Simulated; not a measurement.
The numbers below are computed, except where a source is named.
Species: the hassium ion Hs2+. Configuration: [Rn] 5f14 6d5 7s1.

Code: a radial shooting solver on a logarithmic mesh with Libxc functionals. Model: scalar-relativistic Kohn-Sham, TASK exchange with Perdew-Wang LDA correlation, spin-unpolarised, spherical densities, finite nucleus; meta-GGA in the generalised Kohn-Sham scheme; Fermi nuclear charge, rms radius 5.97 fm (estimated from 0.836 A^(1/3) + 0.57 fm).

Energy parts (eV):
part                       energy
total                 -1157234.72
kinetic                1486507.50
electron-nucleus      -3041966.72
Hartree                 415383.64
exchange-correlation    -17159.14

Orbitals (lengths in bohr, moments of r in powers of bohr; r(90%) holds 90 % of the orbital's charge):
| orbital | occ. | eigenvalue (eV) | <r> | r(90%) | <1/r> |
|---|---|---|---|---|---|
| 1s | 2 | -174351.1 | 0.01051 | 0.0199 | 170.6 |
| 2s | 2 | -34931.68 | 0.04409 | 0.0696 | 40.32 |
| 2p | 6 | -26919.67 | 0.04360 | 0.0717 | 29.84 |
| 3s | 2 | -9296.768 | 0.1147 | 0.169 | 14.51 |
| 3p | 6 | -7142.845 | 0.1232 | 0.185 | 11.66 |
| 3d | 10 | -5726.589 | 0.1133 | 0.175 | 10.55 |
| 4s | 2 | -2619.388 | 0.2450 | 0.350 | 6.358 |
| 4p | 6 | -1919.115 | 0.2720 | 0.392 | 5.273 |
| 4d | 10 | -1377.714 | 0.2809 | 0.414 | 4.730 |
| 4f | 14 | -858.9902 | 0.2680 | 0.408 | 4.376 |
| 5s | 2 | -668.0151 | 0.4887 | 0.688 | 2.987 |
| 5p | 6 | -437.4224 | 0.5615 | 0.796 | 2.475 |
| 5d | 10 | -243.0720 | 0.6381 | 0.922 | 2.103 |
| 5f | 14 | -63.6270 | 0.7999 | 1.22 | 1.633 |
| 6s | 2 | -128.6104 | 1.028 | 1.46 | 1.323 |
| 6p | 6 | -69.1205 | 1.291 | 1.86 | 1.017 |
| 6d | 5 | -23.0565 | 1.857 | 2.78 | 0.6909 |
| 7s | 1 | -23.9653 | 2.433 | 3.47 | 0.5276 |

The highest occupied level is 6d at -23.056 eV. The density falls to 0.001 e/bohr^3 at r = 3.92 bohr. The electron density at the nucleus is 2.841e+07 e/bohr^3 (large components only).

Empty levels of this run are not shown, since the potential may be unsettled where no density lies.

Cost: the calculation behind this took 0.18 s (wall time) on one thread (processor not recorded).
